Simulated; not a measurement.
The hafnium ion Hf0.5+, 71.5 electrons, occupied as [Xe] 4f14 5d2.5 6s1 (fractional occupations, a model configuration). Method: scalar-relativistic Kohn-Sham, BLYP, spin-unpolarised, spherical densities, finite nucleus; Fermi nuclear charge, rms radius 5.347 fm; computed with a radial shooting solver on a logarithmic mesh with Libxc functionals.

Unscreened Slater integrals over Kohn-Sham orbitals (hartree).

integral      value
F0(5d,5d)   0.37321
F2(5d,5d)   0.18171
F4(5d,5d)   0.11599
F0(5d,6s)   0.30144
G2(5d,6s)   0.10456
F0(5d,4f)   0.50406
F2(5d,4f)   0.10088
F4(5d,4f)  0.045951
G1(5d,4f)  0.043567
G3(5d,4f)  0.034682
G5(5d,4f)  0.026231
F0(5d,5p)   0.46431
F2(5d,5p)   0.20026
G1(5d,5p)   0.22371
G3(5d,5p)   0.13563
F0(6s,6s)   0.26846
F0(6s,4f)   0.35286
G3(6s,4f)  0.010294
F0(6s,5p)   0.33657
G1(6s,5p)  0.024990
F0(4f,4f)    1.3759
F2(4f,4f)   0.65111
F4(4f,4f)   0.40802
F6(4f,4f)   0.29341
F0(4f,5p)   0.81563
F2(4f,5p)   0.26465
G2(4f,5p)   0.12895
G4(4f,5p)   0.10058
F0(5p,5p)   0.66957
F2(5p,5p)   0.35884

Derived for the open shells (J is the average intra-shell exchange parameter used in DFT+U). 5d: Racah B = F2/49 - 5 F4/441 = 0.002393 hartree, C = 35 F4/441 = 0.009206 hartree, C/B = 3.85, F4/F2 = 0.638, J = (F2 + F4)/14 = 0.02126 hartree.

Cost: the run behind this took 0.16 s of wall time on one thread (processor not recorded).
